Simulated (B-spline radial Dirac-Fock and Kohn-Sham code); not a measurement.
**Hs³⁺: L2-M45M45 lines in intermediate coupling**

System: the Hs³⁺ ion, [Rn] 5f14 6d4 7s1 (predicted ground configuration).

Input of the calculation (task.json; shells as n, l, electrons):

```json
{"items": [{
  "Z": 108,
  "q": 3,
  "cfg": [[1, 0, 2], [2, 0, 2], [2, 1, 6], [3, 0, 2], [3, 1, 6], [3, 2, 10], [4, 0, 2], [4, 1, 6], [4, 2, 10], [4, 3, 14], [5, 0, 2], [5, 1, 6], [5, 2, 10], [5, 3, 14], [6, 0, 2], [6, 1, 6], [6, 2, 4], [7, 0, 1]],
  "A": 269,
  "rrms": 5.9666,
  "do": ["binding", "quiet", "double"]
}]}
```

Run with: `python xray_run.py task.json out`

Model: Dirac-Fock (average of configuration) total-energy differences with a finite nucleus, the Breit interaction including its frequency dependence, and self-energy and vacuum-polarisation corrections. Program: a radial finite-basis atomic code. The two-hole levels come from diagonalising the Coulomb interaction among the jj configurations; intensities are independent-particle Coulomb rates. Kinetic energies are from the vacuum level. Correlation and solid-state effects are left out. Open outer shells are spectators and are not coupled to the holes.

```
kinetic energy (eV)  J  leading jj holes (weight)  leading LS term (weight)  intensity (%)
            21597.5  0                M4M4 (1.00)                ³P0 (0.57)            1.4
            21634.4  2                M4M4 (1.00)                ³F2 (0.65)           18.5
            21995.3  4                M4M5 (1.00)                ¹G4 (0.82)           67.3
            21996.3  1                M4M5 (1.00)                ³P1 (1.00)            0.9
            22003.4  2                M4M5 (1.00)                ³P2 (0.51)            1.2
            22018.6  3                M4M5 (1.00)                ³F3 (1.00)            8.3
            22344.1  0                M5M5 (1.00)                ¹S0 (0.57)            0.1
            22376.0  2                M5M5 (1.00)                ¹D2 (0.48)            1.5
            22389.1  4                M5M5 (1.00)                ³F4 (0.82)            0.8
```

The strongest line, by its leading LS label ¹G4, lies at 21995.3 eV. The mean weight of the leading component is 1.00 in jj and 0.71 in LS coupling, so jj labels describe these levels better.
